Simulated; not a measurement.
Values are calculated unless marked as measured or tabulated.
Polarisability of the radon ion Rn+, [Hg] 6p5, at imaginary frequency. Level of theory: scalar-relativistic Kohn-Sham, LDA (Slater exchange, Perdew-Wang correlation), spin-polarised, spherical densities, finite nucleus; open shells are filled with parallel spins first (spin-orbit coupling, left out, can overturn this in heavy ions); Fermi nuclear charge, rms radius 5.6915 fm (a radial shooting solver on a logarithmic mesh with Libxc functionals). Response by self-consistent Sternheimer equations with the Hartree and adiabatic LDA kernel, the relativistic mass of each level held fixed and spin-orbit coupling left out.

| w (hartree) | alpha1(iw) (bohr^3) |
|---|---|
| 0.00266 | 22.45 |
| 0.0143 | 22.44 |
| 0.0360 | 22.35 |
| 0.0697 | 22.08 |
| 0.118 | 21.41 |
| 0.186 | 20.07 |
| 0.280 | 17.79 |
| 0.413 | 14.57 |
| 0.605 | 10.83 |
| 0.892 | 7.281 |
| 1.35 | 4.473 |
| 2.12 | 2.517 |
| 3.59 | 1.233 |
| 6.94 | 0.4594 |
| 17.5 | 0.1069 |

Static values: alpha1 = 22.45 bohr^3 (3.327 angstrom^3; uncoupled 37.28). C6 = 229.6, triple-dipole C9 = 3652 atomic units. One-pole (London) frequency 4 C6 / (3 alpha1^2) = 0.607 hartree, against 0.583 for minus the highest occupied eigenvalue.

Run time: the calculation behind this took 2.3 s (wall time) on one thread (processor not recorded).
